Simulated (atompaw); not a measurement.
**How hard is this N PAW (atompaw) potential?**

* Element: N (Z = 7)
* Generator: atompaw 4.2.0.5
* Type: PAW
* Functional: PBE
* Relativity: scalar-relativistic
* Frozen core: [He]
* Valence charge: 5
* Reference configuration: 2s2 2p3
* Partial waves: 2s (bound): rc 1.90 bohr; 2s channel at -0.05 Ry: rc 1.90 bohr; 2p (bound): rc 1.90 bohr; 2p channel at -0.1 Ry: rc 1.90 bohr; 3d channel at 0.05 Ry: rc 1.65 bohr; 3d channel at 0.4 Ry: rc 1.65 bohr
* Local potential: bessel scheme, radius 1.40 bohr
* Core correction: smooth core density matched at 1.80 bohr
* Augmentation charge: besselshape compensation charge, radius 1.65 bohr; PAW radius 1.90 bohr; waves and projectors: custom polynom2 7 10 vanderbiltortho

The pseudo-atom Hamiltonian at the reference potential is diagonalised in spherical Bessel functions j_l(qr) that vanish at 20 bohr, with q² up to the cutoff. All-electron valence levels (Ry): 2s -1.3658, 2p -0.5211.

Q: How do the lowest levels (Ry) of each channel move with the cutoff, and are there ghosts?

A:

| cutoff (Ry) | s #1 | s #2 | p #1 | p #2 | d #1 | f #1 | f #2 | Σ f·Δε (mRy) |
| --- | --- | --- | --- | --- | --- | --- | --- | --- |
| 8 | -1.3446 | -0.0131 | -0.3425 | 0.0392 | 0.0765 | 0.1191 | 0.2581 | 578.2 |
| 10 | -1.3578 | -0.0136 | -0.4332 | 0.0374 | 0.0765 | 0.1191 | 0.2581 | 279.8 |
| 12 | -1.3631 | -0.0138 | -0.4860 | 0.0365 | 0.0765 | 0.1191 | 0.2581 | 110.6 |
| 15 | -1.3650 | -0.0139 | -0.5151 | 0.0360 | 0.0765 | 0.1191 | 0.2581 | 19.4 |
| 18 | -1.3657 | -0.0139 | -0.5198 | 0.0359 | 0.0765 | 0.1191 | 0.2581 | 4.2 |
| 21 | -1.3658 | -0.0139 | -0.5209 | 0.0359 | 0.0765 | 0.1191 | 0.2581 | 0.7 |
| 25 | -1.3658 | -0.0139 | -0.5211 | 0.0359 | 0.0765 | 0.1191 | 0.2581 | 0.1 |
| 30 | -1.3658 | -0.0139 | -0.5211 | 0.0359 | 0.0765 | 0.1191 | 0.2581 | 0.0 |
| 400 | -1.3658 | -0.0139 | -0.5211 | 0.0359 | 0.0765 | 0.1191 | 0.2581 | 0.0 |

Result: no extra level below or beside the all-electron valence levels (s, p, d, f tested); 10 mRy is reached at 18 Ry and 1 mRy at 21 Ry.

The atompaw run behind this took 1.3 s (wall time) on one thread (processor not recorded).
